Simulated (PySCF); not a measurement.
Isomers of C9H9N.

All values: PBE0/pcSseg-1 (PySCF) at GFN2-xTB geometries, gas phase, one conformer each.

Task: Rank by HOMO energy, highest first.
A. `[CH2:1]=[CH:2]/[CH:3]=[CH:4]/[c:5]1[cH:6][cH:7][cH:8][cH:9][n:10]1` with C1–C2–C3–C4 180°, C3–C4–C5–C6 180°
B. `[N:1]#[C:2][CH2:3][C:4]1=[CH:5][C@@H:6]2[CH:7]=[CH:8][C@H:9]1[CH2:10]2` with C2–C3–C4–C5 -119°
C. 6-methylindole, `c1c2c(ccc1C)cc[nH]2`
D. `CC1=CC=C2C=CC=CN12`
E. `[CH3:1][C:2]1=[CH:3][CH2:4][CH:5]=[CH:6][CH:7]=[C:8]1[C:9]#[N:10]` with C2–C3–C4–C5 -71°, C3–C4–C5–C6 71°, C5–C6–C7–C8 -35°, C1–C2–C8–C7 -142°
F. `[CH:1]#[C:2]/[C:3]([C:4]#[N:5])=[CH:6]\[CH2:7][C:8](=[CH2:9])[CH3:10]` with C3–C6–C7–C8 111°, C6–C7–C8–C9 100°

Result: D (-5.32 eV), C (-5.84 eV), A (-6.30 eV), B (-6.76 eV), E (-7.10 eV), F (-7.53 eV).

Task: Rank by the lowest IAO charge on any atom, highest value first.
A. `CC#Cc1ccccc1N`
B. `[CH2:1]=[C:2]1[CH:3]=[CH:4][C:5]([C@@H:6]([CH3:7])[C:8]#[N:9])=[CH:10]1` with C4–C5–C6–C7 -63°
C. 1-methylindole (`Cn1ccc2ccccc21`)
D. `[CH2:1]=[N:2][C:3]1=[CH:4][C@H:5]2[CH:6]=[CH:7][C@@H:8]1[CH:9]=[CH:10]2` with C1–N2–C3–C4 45°
E. `[CH3:1][C:2]1=[CH:3][CH2:4][CH:5]=[CH:6][CH:7]=[C:8]1[C:9]#[N:10]` with C2–C3–C4–C5 -71°, C3–C4–C5–C6 71°, C5–C6–C7–C8 -35°, C1–C2–C8–C7 -142°

Result: D (-0.232 e), C (-0.309 e), B (-0.407 e), E (-0.423 e), A (-0.502 e).

Task: Rank by the highest IAO charge on any atom, highest value first.
A. `[N:1]#[C:2][CH2:3][C:4]1=[CH:5][C@@H:6]2[CH:7]=[CH:8][C@H:9]1[CH2:10]2` with C2–C3–C4–C5 -119°
B. `[CH3:1][C:2]1=[CH:3][CH2:4][CH:5]=[CH:6][CH:7]=[C:8]1[C:9]#[N:10]` with C2–C3–C4–C5 -71°, C3–C4–C5–C6 71°, C5–C6–C7–C8 -35°, C1–C2–C8–C7 -142°
C. `[H]/[N:9]=[CH:8]\[C:7]1=[CH:10][C:2](=[CH2:1])[CH:3]=[CH:4][CH:5]=[CH:6]1` with C6–C7–C8–N9 -159°
D. `CC#Cc1ccccc1N`
E. `[CH:1]#[C:2]/[C:3]([C:4]#[N:5])=[CH:6]\[CH2:7][C:8](=[CH2:9])[CH3:10]` with C3–C6–C7–C8 111°, C6–C7–C8–C9 100°

Result: D (+0.275 e), C (+0.237 e), E (+0.211 e), A (+0.185 e), B (+0.168 e).

All values together:

```csv
SMILES,μ (D),HOMO (eV),LUMO (eV),lowest IAO charge (e),highest IAO charge (e),lowest Hirshfeld charge (e),highest Hirshfeld charge (e)
C#C/C(C#N)=C\CC(=C)C,4.57,-7.53,-2.01,-0.426 (C),+0.211 (H),-0.214 (N),+0.102 (H)
[H]/N=C\C1=CC(=C)C=CC=C1,2.72,-5.88,-2.37,-0.423 (N),+0.237 (H),-0.230 (N),+0.103 (H)
Cc1ccc2ccccn12,1.30,-5.32,-0.65,-0.434 (C),+0.163 (H),-0.119 (C),+0.058 (H)
C=NC1=C[C@H]2C=C[C@@H]1C=C2,1.32,-5.82,-1.03,-0.232 (N),+0.158 (H),-0.134 (N),+0.052 (H)
Cn1ccc2ccccc21,2.55,-5.85,-0.27,-0.309 (C),+0.160 (H),-0.105 (C),+0.060 (H)
C=C1C=CC([C@@H](C)C#N)=C1,4.45,-6.73,-2.21,-0.407 (C),+0.176 (H),-0.232 (N),+0.085 (C)
C=C=C(C)c1ccncc1,2.99,-6.96,-1.32,-0.417 (C),+0.174 (H),-0.170 (N),+0.061 (H)
CC#Cc1ccccc1N,2.01,-5.77,-0.53,-0.502 (N),+0.275 (H),-0.191 (N),+0.132 (H)
C=C/C=C/c1ccccn1,1.66,-6.30,-1.68,-0.305 (C),+0.165 (H),-0.145 (N),+0.058 (C/H)
Cc1ccc2cc[nH]c2c1,2.06,-5.84,-0.21,-0.422 (C),+0.286 (H),-0.118 (C),+0.153 (H)
CC1=CCC=CC=C1C#N,4.72,-7.10,-1.87,-0.423 (C),+0.168 (H),-0.225 (N),+0.078 (C)
N#CCC1=C[C@@H]2C=C[C@H]1C2,3.93,-6.76,-0.66,-0.300 (C),+0.185 (H),-0.233 (N),+0.086 (C)
```

Conformers: `[CH:1]#[C:2]/[C:3]([C:4]#[N:5])=[CH:6]\[CH2:7][C:8](=[CH2:9])[CH3:10]` with C3–C6–C7–C8 111°, C6–C7–C8–C9 100°; `[H]/[N:9]=[CH:8]\[C:7]1=[CH:10][C:2](=[CH2:1])[CH:3]=[CH:4][CH:5]=[CH:6]1` with C6–C7–C8–N9 -159°; `[CH2:1]=[N:2][C:3]1=[CH:4][C@H:5]2[CH:6]=[CH:7][C@@H:8]1[CH:9]=[CH:10]2` with C1–N2–C3–C4 45°; `[CH2:1]=[C:2]1[CH:3]=[CH:4][C:5]([C@@H:6]([CH3:7])[C:8]#[N:9])=[CH:10]1` with C4–C5–C6–C7 -63°; `[CH2:1]=[C:2]=[C:3]([CH3:4])[c:5]1[cH:6][cH:7][n:8][cH:9][cH:10]1` with C2–C3–C5–C6 0°; `[CH2:1]=[CH:2]/[CH:3]=[CH:4]/[c:5]1[cH:6][cH:7][cH:8][cH:9][n:10]1` with C1–C2–C3–C4 180°, C3–C4–C5–C6 180°; `[CH3:1][C:2]1=[CH:3][CH2:4][CH:5]=[CH:6][CH:7]=[C:8]1[C:9]#[N:10]` with C2–C3–C4–C5 -71°, C3–C4–C5–C6 71°, C5–C6–C7–C8 -35°, C1–C2–C8–C7 -142°; `[N:1]#[C:2][CH2:3][C:4]1=[CH:5][C@@H:6]2[CH:7]=[CH:8][C@H:9]1[CH2:10]2` with C2–C3–C4–C5 -119°.

Run times: 12 timed runs behind this (PBE0/pcSseg-1 NMR shielding; inputs of 19 atoms) took 28 to 84 s of wall time each (median 45 s), on one thread of various Arm Neoverse processors (where recorded). Some hosts were shared, so the times are rough.
